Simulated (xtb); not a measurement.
xtb input (GFN-FF):

```bash
xtb mol.xyz --gfnff --opt tight --chrg 0 --uhf 2
```
mol.xyz:
```
2

Os    -0.00000000    -0.00000000    -0.12166920
C      0.00000000     0.00000000     1.54114318
```

Output:

```
           -------------------------------------------------
          |                Calculation Setup                |
           -------------------------------------------------

          ==================== Thresholds ====================
          CN  :   150.00000
          rep :   500.00000
          disp:  2500.00000
          HB1 :   250.00000
          HB2 :   450.00000

          Pauling EN used:
          Z : 6  EN :  2.55
          Z :76  EN :  2.10
          electric field strengths (au): 0.000

           -------------------------------------------------
          |           Force Field Initialization            |
           -------------------------------------------------

          distances ...
          ----------------------------------------
          generating topology and atomic info file ...
          pair mat ...
          computing topology distances matrix with Floyd-Warshall algo ...
          making topology EEQ charges ...
          #fragments for EEQ constrain: 1
          ----------------------------------------
          generating topology and atomic info file ...
          pair mat ...
          computing topology distances matrix with Floyd-Warshall algo ...
          making topology EEQ charges ...
          #fragments for EEQ constrain: 1
          rings ...
          # BATM   0
          # H in HB   0
          doing iterative Hueckel for 1 subsystem(s) ...

  atom   neighbors  erfCN metchar sp-hybrid imet pi  qest     coordinates
    1  Os      1    0.98   0.00         2    2    0   0.180   -0.000000   -0.000000   -0.229921
    2  C       1    0.98   0.00         1    0    0  -0.180    0.000000    0.000000    2.912339

          #atoms :   2
          #bonds :   1
          #angl  :   0
          #tors  :   0
          #nmol  :   1
          #optfrag :   1
           -------------------------------------------------
          |                   G F N - F F                   |
          |          A general generic force-field          |
          |                  Version 1.0.3                  |
           -------------------------------------------------
          Number of HB bonds (bound hydrogen)     0
          Number of HB bonds (unbound hydrogen)   0
          Number of XB bonds                      0

 E+G (total)                   0 d,  0 h,  0 min,  0.000 sec
 distance/D3 list               ...        0 min,  0.000 sec (  1.310%)
 non bonded repulsion           ...        0 min,  0.000 sec ( 14.001%)
[...]

........................................................................
.............................. CYCLE    5 ..............................
........................................................................
     iter. time                 ...        0 min,  0.000 sec
 * total energy  :    -0.1982734 Eh     change       -0.3228721E-07 Eh
   gradient norm :     0.0001154 Eh/α   predicted    -0.4204069E-07 (  30.21%)
   displ. norm   :     0.0001747 α      lambda       -0.1455147E-07
   maximum displ.:     0.0001747 α      in ANC's #1, #1, #1, ...

   *** GEOMETRY OPTIMIZATION CONVERGED AFTER 5 ITERATIONS ***

------------------------------------------------------------------------
 total energy gain   :        -0.0033076 Eh       -2.0755 kcal/mol
 total RMSD          :         0.0677554 a0        0.0359 Å
 total power (kW/mol):        -1.7368036 (step)-8639.4987 (real)
------------------------------------------------------------------------

 ANCopt (total)                0 d,  0 h,  0 min,  0.001 sec
 optimizer setup                ...        0 min,  0.000 sec ( 11.773%)
 model hessian                  ...        0 min,  0.000 sec (  3.092%)
 ANC generation                 ...        0 min,  0.000 sec ( 16.612%)
 coordinate transformation      ...        0 min,  0.000 sec (  6.632%)
 single point calculation       ...        0 min,  0.000 sec ( 14.800%)
 optimization log               ...        0 min,  0.000 sec ( 11.723%)
 hessian update                 ...        0 min,  0.000 sec (  1.081%)
 rational function              ...        0 min,  0.000 sec ( 14.277%)

================
 final structure:
================
2
 xtb: 6.7.1 (edcfbbe)
Os           0.00000000000000        0.00000000000000       -0.15752383316742
C            0.00000000000000        0.00000000000000        1.57699781316742
Note: The following floating-point exceptions are signalling: IEEE_DIVIDE_BY_ZERO IEEE_UNDERFLOW_FLAG IEEE_DENORMAL
normal termination of xtb

 Bond Distances (Angstroems)
 ---------------------------
Os1-C2=1.7345        C2-Os1=1.7345
 Os C  Rav=1.7345 sigma=0.0000  Rmin=1.7345  Rmax=1.7345     1

 selected bond angles (degree)
 --------------------

 selected dihedral angles (degree)
 ---------------------------------

           -------------------------------------------------
          |                Final Singlepoint                |
           -------------------------------------------------
         :::::::::::::::::::::::::::::::::::::::::::::::::::::
         ::                     SUMMARY                     ::
         :::::::::::::::::::::::::::::::::::::::::::::::::::::
         :: total energy              -0.198273397857 Eh    ::
         :: gradient norm              0.000115395509 Eh/a0 ::
         ::.................................................::
         :: bond energy               -0.197648176038 Eh    ::
         :: angle energy               0.000000000000 Eh    ::
         :: torsion energy             0.000000000000 Eh    ::
         :: repulsion energy           0.012528702278 Eh    ::
         :: electrostat energy        -0.012678864379 Eh    ::
         :: dispersion energy         -0.000475059717 Eh    ::
         :: HB energy                  0.000000000000 Eh    ::
         :: XB energy                  0.000000000000 Eh    ::
         :: bonded atm energy          0.000000000000 Eh    ::
         :: external energy            0.000000000000 Eh    ::
         :: add. restraining           0.000000000000 Eh    ::
         :: total charge               0.000000000000 e     ::
         :::::::::::::::::::::::::::::::::::::::::::::::::::::

           -------------------------------------------------
          |                Property Printout                |
           -------------------------------------------------

molecular dipole:
                 x           y           z       tot (Debye)
 q only:        0.000       0.000      -0.468       1.189
           -------------------------------------------------
          |                Geometry Summary                 |
           -------------------------------------------------

      molecular mass/u    :      202.2355955
   center of mass at/Å    :        0.0000000       0.0000000      -0.0545109
  moments of inertia/u·Å² :        0.0000000E+00   0.3398903E+02   0.3398903E+02
rotational constants/cm⁻¹ :             Infinity   0.4959727E+00   0.4959727E+00

 * 1 selected distances

     #   Z          #   Z                                           value/Å
     0   0          0   0                                         0.0000000 (max)

 * 0 distinct bonds (by element types)

   Z      Z             #   av. dist./Å        max./Å        min./Å

optimized geometry written to: xtbopt.xyz

           -------------------------------------------------
          | TOTAL ENERGY               -0.198273397857 Eh   |
          | GRADIENT NORM               0.000115395509 Eh/α |
           -------------------------------------------------
########################################################################
[WARNING] Runtime exception occurred
-1- gfnff_setup: Could not read topology file.
########################################################################

------------------------------------------------------------------------
------------------------------------------------------------------------
 total:
 SCF:
 ANC optimizer:
```
